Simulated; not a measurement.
An input meant for W(OMe)F5 (CH3F5OW) (charge 0, triplet).

```yaml
crystal:
  periodic: [false, false, false]
  atoms:
    - {symbol: W, position_ang: [-0.518899, -0.166838, -1.098912]}
    - {symbol: O, position_ang: [-0.053288, -0.169602, 0.675541]}
    - {symbol: C, position_ang: [0.732160, 0.191935, 1.776305]}
    - {symbol: H, position_ang: [1.761141, -0.171853, 1.621118]}
    - {symbol: H, position_ang: [0.309738, -0.260467, 2.685907]}
    - {symbol: H, position_ang: [0.737264, 1.290029, 1.872466]}
    - {symbol: F, position_ang: [-0.814786, -0.028200, -2.930326]}
    - {symbol: F, position_ang: [1.270459, -0.483023, -1.534168]}
    - {symbol: F, position_ang: [-2.328896, 0.112037, -0.773890]}
    - {symbol: F, position_ang: [-0.237696, 1.680372, -1.128517]}
    - {symbol: F, position_ang: [-0.857198, -1.994411, -1.165514]}
basis:
  gaussian: {orbitals: def2-SVPD}
magnetization: {spin_polarized: true, initial_magnetization: 2}
hamiltonian: {xc: {name: SVWN5}}
scf: {max_iter: 3}
```

```sh
$ dft run in.yaml --threads 2 --pin off --events-out ev --progress --plain --max-ram 31744MiB --backend cpu
```

Predict how the program answers.

The input was rejected before any iteration. The input holds a key that doesn't belong there.
```
Error: invalid value for `basis.gaussian`: such a run doesn't read scf.max_iter; remove what it names
```

Run time: the run behind this (11 atoms in its input) lasted 0.05 s of wall time on 2 threads of AMD EPYC 7R13. The host was shared with other jobs. The program was a development build.
